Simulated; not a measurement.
Values are calculated unless marked as measured or tabulated.
The plutonium ion Pu80+, 14 electrons, occupied as [Ne] 3s2 3p2 (the NIST ground configuration).

Level of theory: scalar-relativistic Kohn-Sham, PBEsol, spin-polarised, spherical densities, finite nucleus; open shells are filled with parallel spins first (spin-orbit coupling, left out, can overturn this in heavy ions); Fermi nuclear charge, rms radius 5.8948 fm (a radial shooting solver on a logarithmic mesh with Libxc functionals).

Energy parts (eV):
| part | energy |
|---|---|
| total | -565682.55 |
| kinetic | 706489.16 |
| electron-nucleus | -1307456.30 |
| Hartree | 40948.71 |
| exchange-correlation | -5664.11 |

Orbitals (lengths in bohr, moments of r in powers of bohr; <r^-3> diverges for s and p1/2; r(max) is where P^2 peaks):
orbital  occ.  eigenvalue (eV)  <r^-3>    r(max)
1s up       1        -129910.1       -  0.007818
1s down     1        -129899.1       -  0.007818
2s up       1        -30472.63       -   0.04650
2s down     1        -30464.17       -   0.04651
2p up       3        -26478.19   53370   0.03985
2p down     3        -26466.79   53360   0.03986
3s up       1        -12305.45       -    0.1269
3s down     1        -12268.37       -    0.1269
3p up       2        -11155.44   15560    0.1282
3p down     0        -11118.78   15560    0.1281

The highest occupied level is 3p up at -11155.4 eV. Spin moment in Bohr magnetons: 2. For comparison, the ionisation energy in NIST's Atomic Spectra Database is 12060 eV (theoretical). In exact Kohn-Sham theory the highest level is minus the ionisation energy; the functional's error, spin-orbit coupling or QED terms that a run lacks, the filling of open shells and the uncertainty of a tabulated value can all part the two.

Timing: the calculation behind this needed 0.14 s of wall time on one thread (processor not recorded).
